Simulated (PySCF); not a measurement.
Compound: In(SMe2)Et3, C8H21InS.
SMILES: `C[CH2][In]([CH2]C)([CH2]C)<-[S](C)C`

The closed-shell ground state was solved at several levels (PySCF, density fitting, gas phase). One conformer (not necessarily the lowest) at the PBE0-D3(BJ)/def2-SVP geometry, without solvent, vibrations or thermal averaging. Atoms past krypton carry effective core potentials; spin–orbit coupling is left out.

| level | basis functions | HOMO (eV) | LUMO (eV) | gap (eV) | dipole (D) |
| --- | --- | --- | --- | --- | --- |
| wB97X-D/pcSseg-1 (def2-TZVP on In) | 315 | -7.84 | 1.83 | 9.67 | 3.40 |
| PBE0/pcSseg-1 (def2-TZVP on In) | 315 | -6.04 | 0.24 | 6.28 | 3.40 |

What might B3LYP/def2-SVPD (387 basis functions) give for the same quantities?

HOMO -5.87 eV, LUMO -0.25 eV, gap 5.62 eV, dipole 3.34 D.

Over all these levels, which gives the widest orbital gap and which the narrowest?

wB97X-D/pcSseg-1 (def2-TZVP on In) (range-separated hybrid) has the widest, 9.67 eV, and B3LYP/def2-SVPD (global hybrid, 20 % exact exchange) the narrowest, 5.62 eV. Functional and basis both differ between the two, so the spread mixes both effects.

How far do the dipole and the HOMO energy spread over the levels?

The dipole runs from 3.34 to 3.40 D (mean 3.38 D) and the HOMO from -7.84 to -5.87 eV.

Wall times with 31 atoms in the input: PBE0/pcSseg-1 In:def2-TZVP NMR shielding, 2 min; wB97X-D/pcSseg-1 In:def2-TZVP NMR shielding, 2.4 min; TDDFT B3LYP/def2-SVPD, 2.9 min. They ran on 2 threads of Intel Xeon Platinum 8259CL. The times give a sense of scale, and aren't a controlled comparison. The hosts were shared with other jobs.
